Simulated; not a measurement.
Results of a calculation; reference values are marked as such.
Species: the darmstadtium ion Ds3+. Configuration: [Hg] 5f14 6p(1/2: 2, 3/2: 3) 6d(3/2: 4, 5/2: 2) 7s2 (not the ground configuration). Level of theory: Dirac Kohn-Sham, PBE, spin-unpolarised, spherical densities, finite nucleus; Fermi nuclear charge, rms radius 6.05 fm (estimated from 0.836 A^(1/3) + 0.57 fm) (a radial shooting solver on a logarithmic mesh with Libxc functionals).

Normalised radial functions P(r) = r R(r) (large component), r in bohr:

r,5f7/2,6d5/2
0.0005318,0.0000,0.0000
0.0007208,0.0000,0.0000
0.0009768,0.0000,0.0000
0.001334,0.0000,0.0000
0.001809,0.0000,0.0001
0.002451,0.0000,0.0002
0.003322,0.0000,0.0004
0.004502,0.0000,0.0009
0.006151,0.0001,0.0022
0.008336,0.0002,0.0048
0.0113,0.0007,0.0104
0.01531,0.0020,0.0217
0.02075,0.0057,0.0430
0.02835,0.0161,0.0805
0.03842,0.0415,0.1340
0.05207,0.0986,0.1926
0.07057,0.2110,0.2191
0.09564,0.3936,0.1542
0.1307,0.6148,-0.0380
0.1771,0.7227,-0.2508
0.24,0.5167,-0.2644
0.3252,-0.0849,0.0371
0.4408,-0.8323,0.3921
0.5974,-1.2587,0.3502
0.8161,-1.1376,-0.1685
1.106,-0.7092,-0.7065
1.499,-0.3117,-0.8848
2.032,-0.0931,-0.6880
2.753,-0.0172,-0.3553
3.761,-0.0016,-0.1119
5.098,-0.0001,-0.0198
6.909,0.0000,-0.0015

5f7/2: eigenvalue -91.716 eV, 1 radial node at r = 0.314 bohr, <r> = 0.759 bohr, 90 % of the charge inside 1.15 bohr. 6d5/2: eigenvalue -38.287 eV, 3 radial nodes at r = 0.124, 0.316, 0.749 bohr, <r> = 1.70 bohr, 90 % of the charge inside 2.49 bohr.

Cost: the run behind this needed 0.17 s (wall time) on one thread (processor not recorded).
